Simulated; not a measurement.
Gas-phase electronic energies from the program, PBE0-D4/def2-TZVP geometries. CCSD(T)/CBS adds triple-zeta CCSD(T) − MP2 to the extrapolated MP2 energy (def2 sets, frozen cores). This one scheme is used for every species. DFT in def2-TZVPP. B3LYP here is the variant with VWN-RPA as its local correlation; programs differ in this. Each species was taken in one conformer, which may not be the lowest. Close contacts that the SMILES don't draw, and that count in the energies: H···Si 1.63 Å in `O[SiH]1C[SiH2]1`.

Consider the hydrogenolysis of the Si–N bond: `N[Si]1(O)C[SiH2]1` + H₂ → `O[SiH]1C[SiH2]1` + NH₃.

```tsv
level	ΔE (kcal/mol)	difference from CCSD(T)/CBS
PBE-D4	13.5	-1.2
B3LYP-D4	14.4	-0.3
ωB97X-V	16.1	1.4
ωB97M-V	12.5	-2.2
PBE	12.5	-2.2
r2SCAN	16.4	1.7
PBE0	13.2	-1.5
HF/def2-TZVPP	13.9	-0.8
SCS-MP2/def2-TZVPP	15.1	0.4
CCSD/def2-TZVPP	13.1	-1.6
CCSD(T)/def2-TZVPP	13.6	-1.1
HF/def2-QZVPP	14.1	-0.6
SCS-MP2/def2-QZVPP	16.0	1.3
HF/CBS(def2)	14.1	-0.6
MP2/CBS(def2)	17.2	2.5
CCSD/CBS(def2)	14.2	-0.5
CCSD(T)/CBS	14.7	0
```

Largest T1 diagnostic among the species: 0.014.

The D4 term adds +1.6 kcal/mol with B3LYP and +0.9 kcal/mol with PBE0; it sums over pairs of atoms, weighted by their polarisabilities, and B3LYP, whose exchange is more repulsive, gets the larger term.

CCSD(T)/CBS has its own doubt, a few kJ/mol and more with outer-core shells, so smaller differences from it don't rank the levels.

Wall-clock times of runs on species here (2 to 12 atoms): B97M-V/def2-TZVPP single point (3 runs), 0.15 to 12 s each on 2 threads; CCSD(T)/def2-TZVPP single point (4 runs), 0.1 s to 2 min each on 2 to 4 threads. They ran on various AMD EPYC, Arm Neoverse and Intel Xeon processors (where recorded). Some hosts were shared with other jobs. The program was a development build.
